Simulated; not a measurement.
All-electron atom: Fm XLIV in [Kr] 4d10 4f11.

All-electron calculation, Dirac Kohn-Sham, PBE, spin-unpolarised, spherical densities, point nucleus; open shells are shared between the two j in proportion to 2j + 1. Program: a radial shooting solver on a logarithmic mesh with Libxc functionals.

Energy parts (eV):
| part | energy |
|---|---|
| total | -921501.66 |
| kinetic | 1201988.85 |
| electron-nucleus | -2345467.10 |
| Hartree | 235385.32 |
| exchange-correlation | -13408.73 |

Orbitals (lengths in bohr, moments of r in powers of bohr):
| orbital | occ. | eigenvalue (eV) | <r^2> | <r^4> | <r> |
|---|---|---|---|---|---|
| 1s1/2 | 2 | -144275.8 | 0.0002039 | 1.229e-07 | 0.01196 |
| 2s1/2 | 2 | -29191.34 | 0.002961 | 0.00001592 | 0.04934 |
| 2p1/2 | 2 | -28264.43 | 0.002001 | 8.874e-06 | 0.03947 |
| 2p3/2 | 4 | -22402.03 | 0.003156 | 0.00001963 | 0.05086 |
| 3s1/2 | 2 | -8767.701 | 0.01916 | 0.0005598 | 0.1288 |
| 3p1/2 | 2 | -8351.774 | 0.01706 | 0.0004673 | 0.1204 |
| 3p3/2 | 4 | -6962.048 | 0.02299 | 0.0008260 | 0.1406 |
| 3d3/2 | 4 | -6336.692 | 0.01704 | 0.0005086 | 0.1205 |
| 3d5/2 | 6 | -6069.361 | 0.01858 | 0.0005944 | 0.1263 |
| 4s1/2 | 2 | -3453.506 | 0.08419 | 0.01004 | 0.2729 |
| 4p1/2 | 2 | -3262.331 | 0.08265 | 0.009882 | 0.2693 |
| 4p3/2 | 4 | -2862.174 | 0.1050 | 0.01575 | 0.3043 |
| 4d3/2 | 4 | -2569.610 | 0.09994 | 0.01491 | 0.2950 |
| 4d5/2 | 6 | -2496.019 | 0.1062 | 0.01676 | 0.3045 |
| 4f5/2 | 4.71429 | -2119.323 | 0.09032 | 0.01326 | 0.2809 |
| 4f7/2 | 6.28571 | -2097.626 | 0.09293 | 0.01396 | 0.2852 |
| 5s1/2 | 0 | -1793.475 | 0.2815 | 0.1067 | 0.5021 |
| 5p1/2 | 0 | -1706.213 | 0.2880 | 0.1127 | 0.5070 |
| 5p3/2 | 0 | -1559.816 | 0.3445 | 0.1601 | 0.5547 |

The highest occupied level is 4f7/2 at -2097.6 eV. Summed over all electrons, <r^2> = 3.168 bohr^2, which gives a Langevin (diamagnetic) susceptibility term of -2.51 x 10^-6 cm^3/mol.

Cost: the calculation behind this needed 0.14 s (wall time) on one thread (processor not recorded).
